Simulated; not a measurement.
Basis sets compared for InMe2(PH2) (C₂H₈InP). The state is a singlet with charge 0. Geometry PBE0-D4/def2-SVP. The program on 4 threads of Intel Xeon on a shared host; times are rough, and most runs start from earlier orbitals.

```csv
atom,x (Å),y (Å),z (Å)
In1,0.051,-0.150,0.059
C2,-1.333,-0.286,-1.607
H3,-2.362,-0.115,-1.257
H4,-1.290,-1.299,-2.038
H5,-1.095,0.444,-2.394
C6,1.810,1.118,0.046
H7,2.361,1.059,0.994
H8,1.515,2.164,-0.132
H9,2.479,0.815,-0.774
P10,-0.338,-1.667,2.041
H11,-0.051,-0.642,2.996
H12,-1.749,-1.440,2.066
```

In the def2 sets In takes a core potential; there is no spin–orbit coupling.

Binding counts from free atoms (In doublet, C triplet, H doublet, P quartet) in the same basis, without a counterpoise term.

```tsv
level	functions	energy (Eh)	HOMO (eV)	LUMO (eV)	binding per atom (eV)	wall time
PBE-D4/def2-SVP	112	-612.0600	-5.48	-1.77	3.33	1.9 s
PBE-D4/def2-TZVP	197	-612.2814	-5.59	-1.86	3.34	4.3 s
r2SCAN-D4/def2-TZVP	197	-612.5453	-5.79	-1.63	3.31	6.5 s
PBE0-D4/def2-SVP	112	-612.1119	-6.53	-1.08	3.30	2.9 s
PBE0-D4/def2-TZVP (with forces)	197	-612.3270	-6.59	-1.15	3.31	8.5 s
```

**Question.** Estimate the rows for PBE-D4/def2-TZVPD, r2SCAN-D4/def2-TZVPD, PBE0-D4/def2-TZVPD.

**Answer.** 
```tsv
level	functions	energy (Eh)	HOMO (eV)	LUMO (eV)	binding per atom (eV)	wall time
PBE-D4/def2-TZVPD	245	-612.2825	-5.61	-1.89	3.34	4.7 s
r2SCAN-D4/def2-TZVPD	245	-612.5461	-5.80	-1.64	3.31	8 s
PBE0-D4/def2-TZVPD	245	-612.3279	-6.60	-1.17	3.31	7 s
```
